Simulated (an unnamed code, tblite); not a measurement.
Forces on GaCl2(CN) (GaCNCl2) at its PBE-D4/def2-SVP geometry. The state is a singlet with charge 0.

The xTB rows come from tblite.

GFN1-xTB (tblite), largest force 2.70 eV/Å:

```xyz
5
positions Å, forces eV/Å
Ga    0.404    0.305   -0.279    0.413    0.312   -0.285
Cl    0.451    2.430   -0.104    0.037   -0.341   -0.062
Cl    1.852   -0.693   -1.486   -0.210    0.210    0.182
C    -0.943   -0.711    0.651   -1.890   -1.424    1.301
N    -1.764   -1.330    1.217    1.650    1.243   -1.135
```

GFN2-xTB (tblite), largest force 4.18 eV/Å:

```
Ga 1.152 0.869 -0.795
Cl -0.068 -0.615 -0.009
Cl -0.446 0.227 0.364
C -2.922 -2.203 2.013
N 2.284 1.721 -1.572
```

PBE0-D4/def2-TZVP (unnamed code), largest force 2.55 eV/Å:

```
Ga 0.242 0.183 -0.167
Cl -0.019 -0.483 -0.034
Cl -0.333 0.218 0.277
C -1.673 -1.260 1.151
N 1.782 1.343 -1.227
```

Cost: 3 timed runs behind this (inputs of 5 atoms) took up to 1.7 s of wall time each, on 1 to 4 threads of Intel Xeon Platinum 8488C. The hosts were shared with other jobs. The unnamed code was a development build.
